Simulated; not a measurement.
# Nudged elastic band run: FH₅OSn

The input (input.yaml):

```yaml
crystal:
  periodic: [false, false, false]
  atoms:
    - { symbol: Sn, position_ang: [0.232994, 0.190348, 0.132632] }
    - { symbol: H, position_ang: [0.720197, 0.551036, 1.718204] }
    - { symbol: H, position_ang: [1.537246, -0.35012, -0.846189] }
    - { symbol: H, position_ang: [-0.671168, 1.396177, -0.666352] }
    - { symbol: O, position_ang: [-0.92695, -1.463825, 0.347509] }
    - { symbol: H, position_ang: [-1.112492, -1.930689, -0.474596] }
    - { symbol: F, position_ang: [-2.372868, 0.075439, 1.601634] }
    - { symbol: H, position_ang: [-2.029759, -0.702865, 1.16286] }
basis:
  gaussian: { orbitals: def2-SVP }
hamiltonian:
  xc: pbe0
neb:
  order_check: false
  images: 7
  f_tol: 0.05
  max_iterations: 43
  final_atoms:
    - { symbol: Sn, position_ang: [-0.3728152, -0.02479679, -0.65490034] }
    - { symbol: H, position_ang: [-0.19707114, 0.15841657, 3.77683656] }
    - { symbol: H, position_ang: [1.2801813, 0.10641727, -0.28510711] }
    - { symbol: H, position_ang: [-1.07207378, 0.95762866, -1.86631793] }
    - { symbol: O, position_ang: [-0.69810701, -1.94403604, -0.96874018] }
    - { symbol: H, position_ang: [-1.63231131, -2.15492831, -1.08260847] }
    - { symbol: F, position_ang: [-1.38140287, 0.42109515, 0.95126661] }
    - { symbol: H, position_ang: [-0.5492, 0.24570449, 3.10527286] }
  initial_path:
    images:
      - { positions_ang: [[0.232994, 0.190348, 0.132632], [0.720197, 0.551036, 1.718204], [1.537246, -0.35012, -0.846189], [-0.671168, 1.396177, -0.666352], [-0.92695, -1.463825, 0.347509], [-1.112492, -1.930689, -0.474596], [-2.372868, 0.075439, 1.601634], [-2.029759, -0.702865, 1.16286]] }
      - { positions_ang: [[0.16761522, 0.14147471, 0.08837569], [0.56613209, 0.42826432, 1.79875027], [1.54596264, -0.26370723, -0.81638228], [-0.7288761, 1.39375201, -0.65306338], [-0.93765467, -1.5065007, 0.1136196], [-1.17642838, -1.9682672, -0.29956147], [-2.28970658, 0.05639521, 1.39352467], [-1.76984422, -0.51591012, 1.35043891]] }
      - { positions_ang: [[0.10223643, 0.09260143, 0.04411937], [0.41206718, 0.30549263, 1.87929655], [1.55467929, -0.17729446, -0.78657557], [-0.7865842, 1.39132702, -0.63977475], [-0.94835935, -1.54917639, -0.1202698], [-1.24036476, -2.0058454, -0.12452695], [-2.20654516, 0.03735143, 1.18541533], [-1.50992944, -0.32895525, 1.53801781]] }
      - { positions_ang: [[0.03685765, 0.04372814, -0.00013694], [0.25800227, 0.18272095, 1.95984282], [1.56339593, -0.09088169, -0.75676885], [-0.84429231, 1.38890203, -0.62648613], [-0.95906402, -1.59185209, -0.3541592], [-1.30430113, -2.0434236, 0.05050758], [-2.12338374, 0.01830764, 0.977306], [-1.25001465, -0.14200037, 1.72559672]] }
      - { positions_ang: [[-0.02852113, -0.00514515, -0.04439326], [0.10393736, 0.05994926, 2.0403891], [1.57211258, -0.00446892, -0.72696213], [-0.90200041, 1.38647705, -0.61319751], [-0.96976869, -1.63452779, -0.5880486], [-1.36823751, -2.0810018, 0.22554211], [-2.04022233, -0.00073615, 0.76919667], [-0.99009987, 0.04495451, 1.91317563]] }
      - { positions_ang: [[-0.11459465, -0.01005806, -0.19702003], [0.02868524, 0.08456609, 2.47450096], [1.49912976, 0.02325262, -0.61649838], [-0.94451875, 1.27926495, -0.92647762], [-0.90185327, -1.71190485, -0.68322149], [-1.43425596, -2.09948343, -0.10149554], [-1.87551746, 0.10472168, 0.81471415], [-0.8798749, 0.095142, 2.21119994]] }
      - { positions_ang: [[-0.20066817, -0.01497097, -0.3496468], [-0.04656689, 0.10918291, 2.90861283], [1.42614694, 0.05097417, -0.50603462], [-0.98703709, 1.17205285, -1.23975772], [-0.83393785, -1.78928191, -0.77839439], [-1.50027441, -2.11796506, -0.42853318], [-1.7108126, 0.2101795, 0.86023164], [-0.76964993, 0.1453295, 2.50922425]] }
      - { positions_ang: [[-0.28674168, -0.01988388, -0.50227357], [-0.12181901, 0.13379974, 3.34272469], [1.35316412, 0.07869572, -0.39557086], [-1.02955544, 1.06484075, -1.55303783], [-0.76602243, -1.86665898, -0.87356729], [-1.56629286, -2.13644669, -0.75557083], [-1.54610773, 0.31563733, 0.90574912], [-0.65942497, 0.195517, 2.80724855]] }
      - { positions_ang: [[-0.3728152, -0.02479679, -0.65490034], [-0.19707114, 0.15841657, 3.77683656], [1.2801813, 0.10641727, -0.28510711], [-1.07207378, 0.95762866, -1.86631793], [-0.69810701, -1.94403604, -0.96874018], [-1.63231131, -2.15492831, -1.08260847], [-1.38140287, 0.42109515, 0.95126661], [-0.5492, 0.24570449, 3.10527286]] }
```

Launched with:

```bash
$ dft run input.yaml --threads 1 --pin off --max-ram 2048MiB --backend cpu --events-out ev --progress --plain --runs-dir out
```

Output, in part (warnings, iteration lines, the closing report on the highest movable image, with atoms numbered from 0):

```
NEB end point (image 0): max|allowed force component| = 6.783e-3 eV/Å (the criterion of neb.relax_end_points is 1.000e-2)
NEB end point (image 8): max|allowed force component| = 2.119e-2 eV/Å (the criterion of neb.relax_end_points is 1.000e-2)
NEB iter   1: max|band force component| = 1.077e2 eV/Å  barrier→ = 16.9830 eV  barrier← = 16.7807 eV  Δτ_max = 0.2000 Å  (228 SCF iters)
NEB iter   2: max|band force component| = 1.808e1 eV/Å  barrier→ = 2.8683 eV  barrier← = 2.6660 eV  Δτ_max = 0.2000 Å  (228 SCF iters)
NEB iter   3: max|band force component| = 1.151e1 eV/Å  barrier→ = 1.9674 eV  barrier← = 1.7651 eV  Δτ_max = 0.2000 Å  (213 SCF iters)
NEB iter   4: max|band force component| = 1.757e0 eV/Å  barrier→ = 1.7027 eV  barrier← = 1.5004 eV  Δτ_max = 0.1972 Å  (207 SCF iters)
NEB iter   5: max|band force component| = 4.356e0 eV/Å  barrier→ = 1.5206 eV  barrier← = 1.3183 eV  Δτ_max = 0.1072 Å  (208 SCF iters)
NEB iter   6: max|band force component| = 2.092e0 eV/Å  barrier→ = 1.4807 eV  barrier← = 1.2783 eV  Δτ_max = 0.1991 Å  (205 SCF iters)
NEB iter   7: max|band force component| = 1.887e0 eV/Å  barrier→ = 1.5237 eV  barrier← = 1.3214 eV  Δτ_max = 0.2000 Å  (203 SCF iters)
NEB iter   8: max|band force component| = 8.621e-1 eV/Å  barrier→ = 1.6587 eV  barrier← = 1.4563 eV  Δτ_max = 0.1986 Å  (200 SCF iters)
NEB iter   9: max|band force component| = 1.326e0 eV/Å  barrier→ = 1.6607 eV  barrier← = 1.4584 eV  Δτ_max = 0.1033 Å  (195 SCF iters)
NEB iter  10: max|band force component| = 8.361e-1 eV/Å  barrier→ = 1.5456 eV  barrier← = 1.3432 eV  Δτ_max = 0.1005 Å  (205 SCF iters)
NEB iter  11: max|band force component| = 1.225e0 eV/Å  barrier→ = 1.4200 eV  barrier← = 1.2177 eV  Δτ_max = 0.0501 Å  (200 SCF iters)
NEB iter  12: max|band force component| = 7.039e-1 eV/Å  barrier→ = 1.3594 eV  barrier← = 1.1571 eV  CI = image 4  Δτ_max = 0.1000 Å  (208 SCF iters)
NEB iter  13: max|band force component| = 4.558e-1 eV/Å  barrier→ = 1.4312 eV  barrier← = 1.2289 eV  CI = image 4  Δτ_max = 0.1950 Å  (206 SCF iters)
NEB iter  14: max|band force component| = 9.015e-1 eV/Å  barrier→ = 1.6134 eV  barrier← = 1.4111 eV  CI = image 4  Δτ_max = 0.1008 Å  (207 SCF iters)
NEB iter  15: max|band force component| = 3.418e-1 eV/Å  barrier→ = 1.5023 eV  barrier← = 1.3000 eV  CI = image 4  Δτ_max = 0.0908 Å  (207 SCF iters)
NEB iter  16: max|band force component| = 1.384e-1 eV/Å  barrier→ = 1.4693 eV  barrier← = 1.2670 eV  CI = image 4  Δτ_max = 0.1997 Å  (207 SCF iters)
NEB iter  17: max|band force component| = 2.155e-1 eV/Å  barrier→ = 1.4646 eV  barrier← = 1.2623 eV  CI = image 4  Δτ_max = 0.0896 Å  (205 SCF iters)
NEB iter  18: max|band force component| = 1.461e-1 eV/Å  barrier→ = 1.4614 eV  barrier← = 1.2591 eV  CI = image 4  Δτ_max = 0.0561 Å  (206 SCF iters)
NEB iter  19: max|band force component| = 7.476e-2 eV/Å  barrier→ = 1.4601 eV  barrier← = 1.2578 eV  CI = image 4  Δτ_max = 0.0399 Å  (208 SCF iters)
NEB iter  20: max|band force component| = 5.652e-2 eV/Å  barrier→ = 1.4593 eV  barrier← = 1.2569 eV  CI = image 4  Δτ_max = 0.0492 Å  (202 SCF iters)
NEB iter  21: max|band force component| = 4.213e-2 eV/Å  barrier→ = 1.4582 eV  barrier← = 1.2559 eV  CI = image 4  Δτ_max = 0.0350 Å  (197 SCF iters)
NEB iter  22: max|band force component| = 4.449e-2 eV/Å  barrier→ = 1.4572 eV  barrier← = 1.2549 eV  CI = image 4  Δτ_max = 0.0000 Å  (209 SCF iters)
Total energy: -10666.56212459 eV, -391.9889280232 hartree
Atom 0 at    -0.213911    -0.037921    -0.071320 Å, force    -0.015099     0.024281     0.017294 eV/Å
Atom 1 at     0.124572     0.550985     1.855081 Å, force    -0.015707    -0.008536     0.000607 eV/Å
Atom 2 at     1.481875    -0.207778    -0.222698 Å, force    -0.000381    -0.007308     0.006625 eV/Å
Atom 3 at    -0.944896     1.324244    -0.787521 Å, force     0.002645     0.001052     0.002073 eV/Å
Atom 4 at    -0.800513    -1.799362    -0.743361 Å, force     0.004662    -0.026370    -0.019251 eV/Å
Atom 5 at    -1.689539    -2.004799    -0.428991 Å, force    -0.005889     0.011845     0.008075 eV/Å
Atom 6 at    -1.790306    -0.279129     1.445808 Å, force     0.023052    -0.014916     0.002902 eV/Å
Atom 7 at    -0.790082     0.219262     1.928704 Å, force     0.006717     0.019952    -0.018325 eV/Å
Dipole moment:     0.124346     0.308601    -0.055514 e Å
```

It converged. The band force fell under the threshold earlier too, but the program's further tests of the path sent the band on. A vibrational analysis at the climbing image gives one clearly imaginary mode, 1055i cm⁻¹: a first-order saddle point. The orbitals stay closed-shell, which can raise the energy where a bond breaks towards radicals; this wasn't checked here.

Final band (atoms are numbered from 1 in the order of the input):

```
image  path coordinate (Å)  energy (kJ/mol)  Sn1–H2 (Å)  F7–H8 (Å)  Sn1–F7 (Å)
    0                 0.00              0.0        1.70       0.96        2.99
    1                 0.98             15.8        1.70       0.94        3.24
    2                 1.97             41.0        1.73       0.93        3.18
    3                 2.95             50.7        1.76       0.94        2.84
    4                 3.95            140.6        2.04       1.22        2.20
    5                 4.91             49.3        2.70       1.87        1.97
    6                 5.88             22.9        3.49       2.20        1.95
    7                 6.86             19.8        4.06       2.30        1.95
    8                 7.83             19.5        4.44       2.32        1.95
```

The run took 8.1 min on 1 thread of Arm Neoverse V2, on a shared host, peak memory 0.16 GiB.
